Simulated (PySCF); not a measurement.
**Radial density of Fr⁷⁰⁺ (francium, charge +70)**

B3LYP, [Ne] 3s2 3p5, 2P determinant. Computed with PySCF 2.14 in an even-tempered Gaussian basis (18 s from 22 bohr⁻², ratio 2.2; 12 p from 29 bohr⁻², ratio 2.2; 5 d from 110 bohr⁻², ratio 2.4; 4 f from 170 bohr⁻², ratio 2.4; 4 g from 260 bohr⁻², ratio 2.4), with the non-relativistic Hamiltonian (point nucleus).

```
r (bohr)  4πr²ρ (e/bohr)  4πr²(ρα − ρβ)
0.000336          0.6329         0.0000
0.000565           1.721         0.0000
0.000950           4.553         0.0000
 0.00160           11.51         0.0002
 0.00269           26.94         0.0021
 0.00452           55.50         0.0149
 0.00760           92.58         0.0921
  0.0128           112.1         0.4641
  0.0215           101.8         1.6494
  0.0362           124.1         2.9701
  0.0608           125.2         0.7036
   0.102           52.89         2.9785
   0.172           52.77         7.2164
   0.290           5.046         0.6590
   0.487        0.005580         0.0005
```

A non-relativistic calculation at this Z misses sizeable relativistic shifts. Spin-orbit coupling, absent here, splits the open shell strongly.
